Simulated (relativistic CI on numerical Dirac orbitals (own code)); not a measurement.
# Electric-dipole lines of Lv⁹⁰⁺

Method of calculation: Dirac-Coulomb-Breit CI, orbitals from a KLI potential per configuration, model QED, unscaled Slater integrals (own radial code, finite nucleus).

CI space (outside the closed core [Ne]): 3s2 3p6 3d8, 3s2 3p5 3d9, 3s2 3p4 3d10, 3s 3p6 3d9, 3p6 3d10, 3s2 3p6 3d7 4s, 3s 3p5 3d10, 3s2 3p6 3d7 4p, 3s2 3p6 3d7 4d, 3s2 3p4 3d9 4s, 3s2 3p5 3d8 4s, 3s2 3p6 3d6 4s2, 3s2 3p6 3d7 4f, 3s2 3p4 3d9 4p, 3s2 3p6 3d6 4s 4p, 3s2 3p5 3d8 4p. Levels of other configurations are missing.

```csv
λ vac (nm),Lower,Upper,A (s⁻¹),E lower (eV),E upper (eV)
0.22177,3s2 3p6 3d8 1G_4 [6],3s2 3p5 3d8 4s 3F°_3 [191],2.00e+14,585.47,6176.16
0.22186,3s2 3p6 3d8 3F_4 [1],3s2 3p5 3d8 4s 3D°_3 [99],2.25e+14,0.00,5588.34
0.22207,3s2 3p6 3d8 3F_3 [4],3s2 3p5 3d8 4s 3G°_3 [183],1.32e+14,562.30,6145.43
0.22219,3s2 3p6 3d8 3F_4 [1],3s2 3p5 3d8 4s 3F°_4 [96],1.10e+14,0.00,5580.11
0.22276,3s2 3p6 3d8 1G_4 [6],3s2 3p5 3d8 4s 1G°_4 [186],2.43e+14,585.47,6151.35
0.22320,3s2 3p6 3d8 3F_3 [4],3s2 3p5 3d8 4s 3D°_2 [175],2.22e+14,562.30,6117.22
0.22378,3s2 3p6 3d8 3F_4 [1],3s2 3p5 3d8 4s 3F°_4 [93],2.07e+14,0.00,5540.41
0.22415,3s2 3p6 3d8 1G_4 [6],3s2 3p5 3d8 4s 1H°_5 [173],2.49e+14,585.47,6116.89
0.22421,3s2 3p6 3d8 3F_4 [1],3s2 3p5 3d8 4s 5F°_5 [91],8.19e+13,0.00,5529.86
0.22433,3s2 3p6 3d8 3F_3 [4],3s2 3p5 3d8 4s 3G°_4 [165],1.77e+14,562.30,6089.28
0.22479,3s2 3p6 3d8 1D_2 [2],3s2 3p5 3d8 4s 3D°_3 [92],1.91e+14,17.61,5533.16
0.22504,3s2 3p6 3d8 3F_4 [1],3s2 3p5 3d8 4s 3G°_5 [87],2.22e+14,0.00,5509.41
0.24357,3s2 3p6 3d8 3F_4 [1],3s2 3p6 3d7 4p 3G°_5 [61],1.10e+14,0.00,5090.23
0.24415,3s2 3p6 3d8 1G_4 [6],3s2 3p6 3d7 4p 1G°_4 [111],1.33e+14,585.47,5663.73
0.24425,3s2 3p6 3d8 3F_4 [1],3s2 3p6 3d7 4p 3F°_4 [55],8.91e+13,0.00,5076.15
0.29949,3s2 3p6 3d8 3F_2 [8],3s2 3p5 3d9 3D°_1 [73],3.14e+14,1137.48,5277.33
0.30048,3s2 3p6 3d8 3F_3 [4],3s2 3p5 3d9 3F°_3 [33],1.01e+14,562.30,4688.53
0.30096,3s2 3p5 3d9 3F°_3 [15],3s2 3p4 3d10 1D_2 [149],3.83e+14,1838.73,5958.33
0.30116,3s2 3p6 3d8 3F_3 [4],3s2 3p5 3d9 3P°_2 [32],1.18e+14,562.30,4679.20
0.30217,3s2 3p6 3d8 1G_4 [6],3s2 3p5 3d9 3F°_3 [33],2.51e+14,585.47,4688.53
0.30247,3s2 3p6 3d8 3P_2 [5],3s2 3p5 3d9 3P°_2 [32],1.41e+14,580.09,4679.20
0.30443,3s2 3p6 3d8 3F_2 [8],3s2 3p5 3d9 3F°_2 [72],1.78e+14,1137.48,5210.14
0.31651,3s2 3p5 3d9 1D°_2 [11],3s 3p6 3d9 1D_2 [71],1.65e+14,1253.55,5170.79
0.31702,3s2 3p5 3d9 3F°_4 [10],3s 3p6 3d9 3D_3 [69],2.81e+14,1234.67,5145.55
0.31907,3s2 3p5 3d9 3F°_3 [15],3s 3p6 3d9 3D_2 [119],2.10e+14,1838.73,5724.49
0.32090,3s2 3p5 3d9 3D°_3 [12],3s 3p6 3d9 3D_3 [69],1.18e+14,1281.95,5145.55
0.80108,3s2 3p6 3d7 4p 3F°_4 [26],3s2 3p6 3d7 4d 3D_3 [155],5.63e+13,4497.18,6044.89
0.80253,3s2 3p6 3d7 4p 3F°_4 [26],3s2 3p6 3d7 4d 3F_4 [154],3.77e+13,4497.18,6042.09
0.80331,3s2 3p6 3d7 4p 3F°_3 [31],3s2 3p6 3d7 4d 3G_4 [162],4.77e+13,4540.54,6083.95
0.80411,3s2 3p6 3d7 4p 3G°_5 [27],3s2 3p6 3d7 4d 3G_5 [153],3.13e+13,4499.58,6041.45
0.80456,3s2 3p6 3d7 4p 3D°_2 [29],3s2 3p6 3d7 4d 3F_3 [157],4.57e+13,4525.16,6066.17
0.80526,3s2 3p6 3d7 4p 3G°_5 [27],3s2 3p6 3d7 4d 3H_6 [152],4.71e+13,4499.58,6039.26
0.84114,3s2 3p6 3d7 4s 3F_4 [21],3s2 3p6 3d7 4p 3D°_3 [131],5.05e+13,4300.79,5774.79
0.84149,3s2 3p6 3d7 4s 3F_4 [21],3s2 3p6 3d7 4p 3F°_4 [130],3.42e+13,4300.79,5774.17
0.84216,3s2 3p6 3d7 4s 5F_5 [20],3s2 3p6 3d7 4p 3G°_5 [129],2.88e+13,4293.16,5765.37
0.84315,3s2 3p6 3d7 4s 3P_2 [22],3s2 3p6 3d7 4p 3D°_3 [139],4.14e+13,4321.75,5792.23
0.84374,3s2 3p6 3d7 4s 3D_3 [24],3s2 3p6 3d7 4p 3F°_4 [143],4.33e+13,4336.12,5805.58
0.84442,3s2 3p6 3d7 4s 5F_5 [20],3s2 3p6 3d7 4p 5G°_6 [128],4.23e+13,4293.16,5761.44
0.84655,3s2 3p6 3d7 4s 3F_4 [21],3s2 3p6 3d7 4p 3G°_5 [129],1.70e+13,4300.79,5765.37
0.96339,3s2 3p6 3d7 4s 5F_5 [20],3s2 3p5 3d8 4s 3F°_4 [96],1.55e+13,4293.16,5580.11
0.96715,3s2 3p6 3d8 3F_4 [1],3s2 3p5 3d9 3D°_3 [12],1.62e+13,0.00,1281.95
0.98929,3s2 3p6 3d8 1G_4 [6],3s2 3p5 3d9 3F°_3 [15],1.01e+13,585.47,1838.73
0.99373,3s2 3p5 3d9 3D°_3 [12],3s2 3p4 3d10 3P_2 [18],1.77e+13,1281.95,2529.62
1.0032,3s2 3p6 3d8 1D_2 [2],3s2 3p5 3d9 1D°_2 [11],8.86e+12,17.61,1253.55
1.0042,3s2 3p6 3d8 3F_4 [1],3s2 3p5 3d9 3F°_4 [10],3.82e+12,0.00,1234.67
```

Terms are leading LS components. Brackets give the number of a level in order of energy, since labels repeat. The list gives strong lines, with weight on those to low levels, without lines whose two gauges differ by over a factor of 2.5, among the lowest 200 of 1511 levels, so that lines to higher ones, which can be the strongest, are missing. Levels whose partners in the same complex of configurations lie outside the list can be far off, and so can their lines. Rates are taken at the computed energies, electric ones in the length gauge.

At this charge energies of transitions that change n are usually good to better than 1 %, and those within a shell (Δn = 0) to a few per cent.

LS names give the leading component of a level, which can be under half, so a name can repeat, a term be missing and a line seem to break the LS rules.

The calculation behind this took 1.7 s of wall time on one thread (processor not recorded).
